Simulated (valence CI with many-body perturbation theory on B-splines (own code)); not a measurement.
## Mc LXXXIII: calculated level list

Calculated by relativistic CI+MBPT: five valence electrons over a frozen Dirac-Fock core [Ar] 3d10, a basis of 11 s, 11 p, 10 d, 8 f, 5 g, 2 h functions for each j, with the one-electron correlation potential Σ1, the two-electron term Σ2, the three-electron term Σ3, Breit, model QED; selected CI, second order for the rest, scaled by the run's own slope (own B-spline code, finite nucleus).

No measured spectrum was set against this ion. As an estimate, large intervals hold to a few tenths of a per cent, small ones and those within an open d or f shell to about a per cent. Among the levels kept, up to 2300 cm⁻¹ of a level comes from second order outside the variational space, and about a tenth of that is noise between levels of different J, which matters for small intervals. The start configuration was taken from a lighter ion of the sequence.

Levels 136 to 172 of 172, with energies above the lowest level, (4s^2 4p1/2^2 4p3/2) J=3/2. "Leading %" is the weight of the configuration and term that name the level; weights of strongly mixed levels are sums over their largest components and can fall short. In the jj column 3d3/2^4 stands for four electrons in 3d with j = 3/2. Lifetimes count E1, E2, E3, M1 and M2 decay at the calculated energies, and are blank where another channel may lead or the interval is too uncertain; long ones can be off by a factor of two.

| No. | Configuration | Term | J | E (× 10³ cm⁻¹) | Leading % | Lifetime | Leading jj | g |
| --- | --- | --- | --- | --- | --- | --- | --- | --- |
| 136 | 4s2 4p 4d 4f | 4D | 1/2 | 20017 | 74 | 196 fs | 4s^2 4p1/2 4d5/2 4f5/2 (99 %) | 0.208 |
| 137 | 4s2 4p 4d 4f | 2I | 11/2 | 20017 | 40 | 230 fs | 4s^2 4p1/2 4d5/2 4f5/2 (97 %) | 0.995 |
| 138 | 4s2 4p 4d 4f | 2F | 7/2 | 20032 | 30 | 204 fs | 4s^2 4p1/2 4d5/2 4f5/2 (98 %) | 1.047 |
| 139 | 4s 4p2 4d 4f | 4F° | 5/2 | 20036 | 20 | 608 fs | 4s 4p1/2^2 4d3/2 4f5/2 (99 %) | 1.037 |
| 140 | 4s2 4p 4d 4f | 2D | 5/2 | 20055 | 27 | 209 fs | 4s^2 4p1/2 4d5/2 4f5/2 (98 %) | 1.068 |
| 141 | 4s2 4p 4d 4f | 2G | 9/2 | 20098 | 40 | 183 fs | 4s^2 4p1/2 4d5/2 4f5/2 (95 %) | 1.069 |
| 142 | 4s2 4p 4d 4f | 4D | 3/2 | 20107 | 25 | 218 fs | 4s^2 4p1/2 4d5/2 4f5/2 (98 %) | 1.083 |
| 143 | 4s 4p2 4d 4f | 4G° | 5/2 | 20119 | 40 | 268 fs | 4s 4p1/2^2 4d3/2 4f5/2 (99 %) | 0.678 |
| 144 | 4s2 4p 4d 4f | 4P | 1/2 | 20142 | 39 | 215 fs | 4s^2 4p1/2 4d5/2 4f5/2 (99 %) | 1.610 |
| 145 | 4s 4p2 4d 4f | 4G° | 7/2 | 20165 | 21 | 296 fs | 4s 4p1/2^2 4d3/2 4f5/2 (98 %) | 0.997 |
| 146 | 4s 4p2 4d 4f | 4D° | 3/2 | 20229 | 21 | 419 fs | 4s 4p1/2^2 4d3/2 4f5/2 (99 %) | 1.281 |
| 147 | 4s 4p2 4d 4f | 4D° | 1/2 | 20237 | 42 | 362 fs | 4s 4p1/2^2 4d3/2 4f5/2 (99 %) | 0.487 |
| 148 | 4s2 4p 4d 4f | 4G | 11/2 | 20383 | 58 | 368 fs | 4s^2 4p1/2 4d5/2 4f7/2 (99 %) | 1.192 |
| 149 | 4s2 4p 4d 4f | 4D | 7/2 | 20409 | 36 | 299 fs | 4s^2 4p1/2 4d5/2 4f7/2 (99 %) | 1.210 |
| 150 | 4s2 4p 4d 4f | 2I | 13/2 | 20428 | 42 | 425 fs | 4s^2 4p1/2 4d5/2 4f7/2 (100 %) | 1.115 |
| 151 | 4s2 4p 4d 4f | 2G | 9/2 | 20437 | 36 | 322 fs | 4s^2 4p1/2 4d5/2 4f7/2 (99 %) | 1.098 |
| 152 | 4s2 4p 4d 4f | 2P | 3/2 | 20521 | 30 | 273 fs | 4s^2 4p1/2 4d5/2 4f7/2 (98 %) | 1.264 |
| 153 | 4s2 4p 4d 4f | 2F | 5/2 | 20530 | 39 | 272 fs | 4s^2 4p1/2 4d5/2 4f7/2 (98 %) | 1.059 |
| 154 | 4s 4p2 4d 4f | 4G° | 9/2 | 20562 | 20 | 1.11 ps | 4s 4p1/2^2 4d3/2 4f7/2 (99 %) | 1.151 |
| 155 | 4s 4p2 4d 4f | 4F° | 7/2 | 20562 | 17 | 1.07 ps | 4s 4p1/2^2 4d3/2 4f7/2 (98 %) | 1.113 |
| 156 | 4s2 4p 4d 4f | 4F | 9/2 | 20590 | 40 | 224 fs | 4s^2 4p1/2 4d5/2 4f7/2 (96 %) | 1.177 |
| 157 | 4s2 4p2 4d | 2D | 3/2 | 20596 | 28 | 14.2 fs | 4s^2 4p3/2^2 4d3/2 (91 %) | 1.189 |
| 158 | 4s2 4p 4d 4f | 2D | 5/2 | 20596 | 33 | 236 fs | 4s^2 4p1/2 4d5/2 4f7/2 (98 %) | 1.205 |
| 159 | 4s2 4p 4d 4f | 2G | 7/2 | 20597 | 36 | 250 fs | 4s^2 4p1/2 4d5/2 4f7/2 (99 %) | 1.063 |
| 160 | 4s2 4p 4d 4f | 2H | 11/2 | 20598 | 38 | 262 fs | 4s^2 4p1/2 4d5/2 4f7/2 (98 %) | 1.090 |
| 161 | 4s2 4p2 4d | 2F | 5/2 | 20608 | 28 | 19.5 fs | 4s^2 4p3/2^2 4d3/2 (96 %) | 1.139 |
| 162 | 4s2 4p2 4d | 2F | 7/2 | 20608 | 40 | 23.7 fs | 4s^2 4p3/2^2 4d3/2 (99 %) | 1.091 |
| 163 | 4s 4p2 4d 4f | 4D° | 5/2 | 20615 | 18 | 1.02 ps | 4s 4p1/2^2 4d3/2 4f7/2 (99 %) | 1.291 |
| 164 | 4s2 4p2 4d | 4P | 1/2 | 20623 | 50 | 15.3 fs | 4s^2 4p3/2^2 4d3/2 (94 %) | 1.776 |
| 165 | 4s 4p2 4d 4f | 2F° | 7/2 | 20651 | 19 | 1.01 ps | 4s 4p1/2^2 4d3/2 4f7/2 (99 %) | 1.097 |
| 166 | 4s 4p2 4d 4f | 4H° | 11/2 | 20658 | 24 | 1.20 ps | 4s 4p1/2^2 4d3/2 4f7/2 (97 %) | 1.120 |
| 167 | 4s 4p2 4d 4f | 2H° | 9/2 | 20684 | 28 | 1.06 ps | 4s 4p1/2^2 4d3/2 4f7/2 (97 %) | 0.950 |
| 168 | 4s2 4p 4d 4f | 2D | 3/2 | 20698 | 57 | 251 fs | 4s^2 4p1/2 4d5/2 4f7/2 (99 %) | 0.910 |
| 169 | 4s2 4p 4d 4f | 2P | 1/2 | 20707 | 46 | 257 fs | 4s^2 4p1/2 4d5/2 4f7/2 (98 %) | 1.183 |
| 170 | 4s 4p2 4d 4f | 2F° | 5/2 | 20707 | 20 | 936 fs | 4s 4p1/2^2 4d3/2 4f7/2 (99 %) | 1.156 |
| 171 | 4s2 4p2 4d | 2D | 3/2 | 20747 | 71 | 20.6 fs | 4s^2 4p3/2^2 4d3/2 (98 %) | 0.806 |
| 172 | 4s 4p2 4d 4f | 2D° | 3/2 | 20751 | 22 | 886 fs | 4s 4p1/2^2 4d3/2 4f7/2 (98 %) | 1.134 |

Where two levels of one J and parity lie close, their mixing, g and order are uncertain.

Cost: the calculation behind this took 4.6 min of wall time on one thread of Arm Neoverse V1. The host was shared, so the time is rough.
